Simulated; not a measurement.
A geometry optimisation was started from the structure below. C4H5Si (intended: SMILES C1=C[SiH]C=C1), every atom displaced at random, sigma 0.10 A.

```xyz
10

C     -0.3513    -1.2830    -0.1722
C      0.7695    -0.9451    -0.2566
Si     1.1084     1.0456    -0.1561
C     -0.5279     1.3057     0.3039
C     -1.0449    -0.0308     0.2077
H     -0.8453    -2.2147    -0.1692
H      1.8139    -1.5870    -0.4489
H      2.3866     1.6179    -0.1033
H     -1.0262     2.1014     0.4736
H     -2.2827    -0.0099     0.3211
```
Charge 0, spin multiplicity 2.

Calculation: PBE0/def2-TZVP, unrestricted.

After 11 energy evaluations the energy has fallen by 337.9 kJ/mol and the intended bonds are there. The end point (Cs): minimum.

Final geometry:
```xyz
10

C     -0.3444    -1.1379    -0.0898
C      0.9819    -0.9198    -0.3125
Si     1.1553     0.8796    -0.2175
C     -0.5594     1.2404     0.2370
C     -1.1741     0.0250     0.2059
H     -0.7949    -2.1251    -0.1317
H      1.6829    -1.7054    -0.5530
H      2.3705     1.6793     0.0471
H     -1.0797     2.1666     0.4318
H     -2.2380    -0.1025     0.3826
```

At the end point <S²> = 0.76. Bonds are judged by distance (1.2 times the sum of covalent radii, 1.32 for bridging hydrogen, 1.5 where pieces are held stiffly; atoms across a flat four-ring of two O, N, S or halogen bridges, and doubly bridged s-block atoms, are not joined).

The first relaxation and Hessian took roughly 8 core-minutes.
